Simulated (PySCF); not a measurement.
# Computed vibrations of [Eu(ox)]+

[Eu(ox)]+ (singlet in the valence; each metal's 4f electrons, 6 of them, lie in its core potential, out of spins and levels). PySCF 2.14.0, RKS PBE0, Eu lcecp-1-SVP with ECP52, O def2-SVP, C def2-SVP; non-relativistic Hamiltonian with scalar-relativistic core potentials where named; density fitting; no spin-orbit coupling. Central differences of gradients.

```xyz
7

Eu    0.0000    0.0000   -1.0099
O     1.2525    0.0000    0.5807
O    -1.2525    0.0000    0.5807
C     0.7849    0.0000    1.8711
C    -0.7849    0.0000    1.8711
O     1.4478    0.0000    2.8433
O    -1.4478    0.0000    2.8433
```

Run from Python with OMP_NUM_THREADS=2. Where DIIS fails, smearing, a level shift and second-order steps follow.
It took 2.5 min on 2 threads of Arm Neoverse N1, on a shared host.

Q: What are the harmonic wavenumbers and infrared intensities?

A: Modes are labelled in C2v; negative numbers are unstable modes, those under 60 cm⁻¹ near the noise; a finer grid moves soft modes by up to 10 cm⁻¹.
```json
{"cm⁻¹": "93", "km/mol": "0.0", "symmetry": "a2"}
{"cm⁻¹": "145", "km/mol": "6.8", "symmetry": "b1"}
{"cm⁻¹": "334", "km/mol": "30.0", "symmetry": "a1"}
{"cm⁻¹": "342", "km/mol": "0.1", "symmetry": "a1"}
{"cm⁻¹": "373", "km/mol": "19.1", "symmetry": "b2"}
{"cm⁻¹": "494", "km/mol": "53.6", "symmetry": "b1"}
{"cm⁻¹": "551", "km/mol": "5.2", "symmetry": "b2"}
{"cm⁻¹": "609", "km/mol": "11.8", "symmetry": "a1"}
{"cm⁻¹": "796", "km/mol": "95.4", "symmetry": "b2"}
{"cm⁻¹": "824", "km/mol": "0.0", "symmetry": "a2"}
{"cm⁻¹": "890", "km/mol": "183.1", "symmetry": "a1"}
{"cm⁻¹": "959", "km/mol": "48.8", "symmetry": "b2"}
{"cm⁻¹": "1177", "km/mol": "524.9", "symmetry": "a1"}
{"cm⁻¹": "1968", "km/mol": "115.1", "symmetry": "b2"}
{"cm⁻¹": "1981", "km/mol": "569.2", "symmetry": "a1"}
```

Q: Is this a minimum?

A: Yes. Ideal gas at 298.15 K and 1 bar: S = 360.3 J/(mol K), Cp = 93.7 J/(mol K), H − H(0 K) = 18.7 kJ/mol (rigid rotor, harmonic modes, spin degeneracy alone, that of the 4f electrons in the core included).

An lcecp potential fixes the number of 4f electrons, so in runs with it no electron can move into or out of that shell.
